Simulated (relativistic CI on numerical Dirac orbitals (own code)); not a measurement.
Radial Dirac CI calculation of Rf27+.

Command:

```sh
python run_levels.py task.json out
```

Input:

```
atom Rf  Z=104  charge=27  electrons=77
nucleus A=267  rms_radius_fm=5.9532
hamiltonian dirac-coulomb  breit=on  qed=on  c_scale=1
orbitals kli  potential=per-configuration
slater_scale 1
correlation none
mixing on
grid step=0.0125 r_max=7.2
scf mixing=0.4 start=green max_iterations=150 tolerance=2e-08 node_fill=0.05
configurations
  [Xe] 4f14 5d9
  [Xe] 4f14 5d8 5f
  [Kr] 4d10 4f14 5s2 5p5 5d10
end
```

Output:

```
SCF 1: [Xe] 4f14 5d9
 iter      energy (Ha)   residual   last orbital (Ha)
    1    -37890.145973   8.71e+00    -57.82143
    2    -38300.618357   4.20e+00    -42.25678
    3    -38412.897787   4.64e-01    -30.84722
    4    -38414.612275   3.20e-01    -31.27564
    5    -38415.209531   1.67e-02    -30.41193
    6    -38415.209956   5.11e-03    -30.38779
    7    -38415.210875   3.11e-04    -30.38620
    8    -38415.210903   2.87e-05    -30.38651
    9    -38415.210902   1.42e-05    -30.38649
   10    -38415.210901   2.14e-07    -30.38647
   11    -38415.210901   1.27e-07    -30.38647
   12    -38415.210901   2.00e-10    -30.38647
SCF 2: [Xe] 4f14 5d8 5f
 iter      energy (Ha)   residual   last orbital (Ha)
    1    -37881.832442   8.72e+00    -50.40451
    2    -38293.906300   4.20e+00    -34.94860
    3    -38406.213492   4.67e-01    -24.39432
    4    -38407.953650   3.19e-01    -24.77698
    5    -38408.545175   1.66e-02    -24.00427
    6    -38408.545462   5.09e-03    -23.97872
    7    -38408.546423   2.49e-04    -23.97691
    8    -38408.546443   4.17e-05    -23.97717
    9    -38408.546441   1.67e-05    -23.97715
   10    -38408.546440   1.26e-06    -23.97712
   11    -38408.546440   7.12e-08    -23.97713
   12    -38408.546440   3.46e-10    -23.97713
SCF 3: [Kr] 4d10 4f14 5s2 5p5 5d10
 iter      energy (Ha)   residual   last orbital (Ha)
    1    -37881.795663   8.71e+00    -57.82143
    2    -38292.914493   4.20e+00    -42.24173
    3    -38405.189501   4.62e-01    -30.84122
    4    -38406.879774   3.16e-01    -31.27691
    5    -38407.465506   1.67e-02    -30.41546
    6    -38407.466198   5.08e-03    -30.39132
    7    -38407.467054   2.84e-04    -30.38979
    8    -38407.467076   2.75e-05    -30.39004
    9    -38407.467075   1.24e-05    -30.39003
   10    -38407.467074   1.27e-07    -30.39001
   11    -38407.467074   1.23e-07    -30.39001
   12    -38407.467074   2.12e-10    -30.39001
orbital energies (Ha): 4d5/2 -67.9176  4f5/2 -52.4718  4f7/2 -51.5970  5s -44.6557  5p1/2 -41.3680  5p3/2 -36.2179  5d3/2 -31.2384  5d5/2 -30.3865
configuration averages (Ha): Dirac-Coulomb, Breit, QED
  5p6 5d9                     -38415.210901   59.414530   42.794327
  5p6 5d8 5f                  -38408.546440   59.394342   42.793930
  5p5 5d10                    -38407.467074   59.375715   42.784498
levels: no., configuration, term, J, E (cm-1), weight
   1 5p6 5d9                2D   5/2              0.0  1.00
   2 5p6 5d9                2D   3/2         182206.1  1.00
   3 5p5 5d10               2P*  3/2        1281150.7  0.58
   4 5p6 5d8 5f             4F*  5/2        1301917.0  0.28
   5 5p6 5d8 5f             4F*  7/2        1310726.3  0.46
   6 5p6 5d8 5f             4D*  3/2        1320499.2  0.24
   7 5p6 5d8 5f             2I*  13/2       1328064.7  0.41
   8 5p6 5d8 5f             4G*  9/2        1329499.2  0.36
   9 5p6 5d8 5f             2F*  5/2        1329877.7  0.38
  10 5p6 5d8 5f             4H*  11/2       1338280.1  0.41
  11 5p6 5d8 5f             2G*  7/2        1348876.5  0.28
  12 5p6 5d8 5f             2D*  3/2        1351837.6  0.49
  13 5p6 5d8 5f             4I*  15/2       1356202.3  0.85
  14 5p6 5d8 5f             2P*  1/2        1357036.3  0.45
lowest total energy -38313.334122 Ha
end: converged
```
